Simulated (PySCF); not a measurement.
Trends in electronic spectra. Method: TDDFT wB97X-D/def2-SVPD, vertical, gas phase, core orbitals frozen in the response (PySCF). Geometries: GFN2-xTB; one conformer of each isolated species. Triplets are in the Tamm–Dancoff approximation. 'Strongest' means the level of largest summed f among the lowest 8 singlets; it needn't be the same kind of state in each. Ions are computed without counter-ions or solvent.

**Question.** Rank by computed lowest singlet excitation energy, highest first.
A. `F[C@@H]1C[Si@@H](P)C[SiH2]1`
B. `CO[C@@H]1C[C@H]1C(=O)F`
C. `C=C[Si@H](P)[Si](F)(F)F`
D. `Cc1ncc(F)c(C#N)p1`
E. `Pc1ccccc1[PH3+]`

**Answer.** A (6.68 eV), C (6.34 eV), B (6.16 eV), E (5.20 eV), D (3.54 eV).

```csv
SMILES,S1 (eV),gap (eV),LUMO (eV),f (strongest),α (au),strongest (eV),S1 mainly
F[C@@H]1C[Si@@H](P)C[SiH2]1,6.68,11.07,1.74,0.34,112.3,7.24,H→L+3 (42%)
C=C[Si@H](P)[Si](F)(F)F,6.34,10.25,0.52,0.29,101.4,6.34,H→L (85%)
CO[C@@H]1C[C@H]1C(=O)F,6.16,11.01,1.24,0.22,66.2,6.89,H-1→L (86%)
Pc1ccccc1[PH3+],5.20,9.60,-3.93,0.47,109.4,6.67,H→L (62%)
Cc1ncc(F)c(C#N)p1,3.54,8.20,-1.48,0.43,107.1,5.58,H-1→L (98%)
```

H and L stand for HOMO and LUMO.

Mean S1 by what the SMILES shows (count): a double or triple bond but no aromatic ring 6.25 eV (2); an aromatic ring 4.37 eV (2).

- `F[C@@H]1C[Si@@H](P)C[SiH2]1`: Löwdin shares by element: HOMO phosphorus 63%, silicon 16% or more, hydrogen 13% or more; LUMO silicon 32%, phosphorus 19%, carbon 7% or more (atoms not listed hold the other 42%).
- `C=C[Si@H](P)[Si](F)(F)F`: Löwdin shares by element: HOMO phosphorus 56%, silicon 15% or more, hydrogen 11% or more (atoms not listed hold the other 18%); LUMO carbon 30%, silicon 21% or more, phosphorus 19% (atoms not listed hold the other 30%).
- `CO[C@@H]1C[C@H]1C(=O)F`: Löwdin shares by element: HOMO oxygen 42% or more, carbon 35% or more (atoms not listed hold the other 22%); LUMO carbon 44% or more, oxygen 27% or more, fluorine 10% (atoms not listed hold the other 19%).
- `Pc1ccccc1[PH3+]`: Löwdin shares by element: HOMO carbon 75% or more (atoms not listed hold the other 25%); LUMO carbon 46% or more, phosphorus 16% or more (atoms not listed hold the other 38%).
- `Cc1ncc(F)c(C#N)p1`: Löwdin shares by element: HOMO carbon 47% or more, phosphorus 26% (atoms not listed hold the other 27%); LUMO carbon 31% or more, phosphorus 27%, nitrogen 12% or more (atoms not listed hold the other 30%).

Run times: 5 timed runs behind this (TDDFT wB97X-D/def2-SVPD; inputs of 14 to 17 atoms) needed 82 s to 3.5 min of wall time each (median 1.7 min), on one thread of Arm Neoverse N1 or Intel Xeon at 2.7 GHz (where recorded). Some hosts were shared with other jobs.
